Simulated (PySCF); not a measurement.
Ground-state electric properties of a mixed set of molecules.

All values: CAM-B3LYP/def2-SVPD (PySCF) at PBE0-D3(BJ)/def2-SVP geometries, gas phase, one conformer each. Core orbitals are frozen in the response; Δα² is half the sum of the squared differences of the principal polarisabilities.

(1) Rank by mean static polarisability, lowest first.
A. `C1=CCCCC1`
B. `[H][Si](OCC)(OCC)OCC`
C. `C1C[C@H]2CC[C@@H]12`
D. `CC(C)(C)CC(Cl)(Cl)Cl`
E. `CC(=O)C1=NOC(C)=N1`
F. `C=C/C=C\CC`

(2) Rank by vertical ionisation energy (ΔSCF), lowest first.
A. `C1C[C@H]2CC[C@@H]12`
B. `CC(=O)C1=NOC(C)=N1`
C. `C[Si](Cl)(Cl)Cl`
D. `C=C/C=C\CC`
E. `C1=CCCCC1`

(3) Rank by polarisability anisotropy Δα, highest first.
A. `C[Si](Cl)(Cl)Cl` (methyltrichlorosilane)
B. `[CH:1]1=[CH:2][CH2:3][CH2:4][CH2:5][CH2:6]1` with C1–C2–C3–C4 14°, C2–C3–C4–C5 -44°, C3–C4–C5–C6 60°, C4–C5–C6–C1 -44° (cyclohexene)
C. `[CH3:1][C:2](=[O:3])[c:4]1[n:5][o:6][c:7]([CH3:8])[n:9]1` with C1–C2–C4–N5 180°
D. `CC(C)(C)CC(Cl)(Cl)Cl`
E. `C1C[C@H]2CC[C@@H]12`
F. `[CH2:1]=[CH:2]/[CH:3]=[CH:4]\[CH2:5][CH3:6]` with C1–C2–C3–C4 180°, C3–C4–C5–C6 114°

Answers

(1) C (9.74 Å³), A (10.22 Å³), E (11.32 Å³), F (12.10 Å³), B (16.43 Å³), D (16.80 Å³).

(2) D (8.46 eV), E (9.01 eV), A (9.81 eV), B (10.04 eV), C (11.57 eV).

(3) F (8.92 Å³), C (6.34 Å³), B (3.05 Å³), D (2.00 Å³), E (1.33 Å³), A (0.62 Å³).

All values together:

```tsv
SMILES	formula	μ (D)	HOMO (eV)	LUMO (eV)	α (Å³)	Δα (Å³)	electrons	α per electron (Å³)	ΔSCF removal energy (eV)
CC(C)(C)CC(Cl)(Cl)Cl	C6H11Cl3	2.18	-10.05	0.31	16.80	2.00	98	0.171	–
[H][Si](OCC)(OCC)OCC	C6H16O3Si	0.75	-9.54	1.36	16.43	3.05	90	0.183	–
C=C/C=C\CC	C6H10	0.55	-7.72	0.32	12.10	8.92	46	0.263	8.46
C1=CCCCC1	C6H10	0.33	-8.17	1.37	10.22	3.05	46	0.222	9.01
CC(=O)c1noc(C)n1	C5H6N2O2	5.10	-9.30	-0.88	11.32	6.34	66	0.172	10.04
C[Si](Cl)(Cl)Cl	CH3Cl3Si	2.12	-10.61	0.53	11.31	0.62	74	0.153	11.57
C1C[C@H]2CC[C@@H]12	C6H10	0.16	-9.06	1.54	9.74	1.33	46	0.212	9.81
```

Conformers: `[H][Si](OCC)(OCC)OCC`; `[CH2:1]=[CH:2]/[CH:3]=[CH:4]\[CH2:5][CH3:6]` with C1–C2–C3–C4 180°, C3–C4–C5–C6 114°; `[CH:1]1=[CH:2][CH2:3][CH2:4][CH2:5][CH2:6]1` with C1–C2–C3–C4 14°, C2–C3–C4–C5 -44°, C3–C4–C5–C6 60°, C4–C5–C6–C1 -44°; `[CH3:1][C:2](=[O:3])[c:4]1[n:5][o:6][c:7]([CH3:8])[n:9]1` with C1–C2–C4–N5 180°.

A dash marks a removal energy that wasn't run or isn't settled.

Task: By how much does the ΔSCF value exceed −ε(HOMO) over the species that have both?

Result: By 0.74 to 0.96 eV, 0.81 eV on average, over 5 species.

Timing: 7 timed runs behind this (TDDFT CAM-B3LYP/def2-SVPD; inputs of 8 to 26 atoms) needed 54 s to 14 min of wall time each (median 1.8 min), on 1 to 2 threads of AMD EPYC 9R45 or Intel Xeon Platinum 8259CL (where recorded). Some hosts were shared with other jobs.
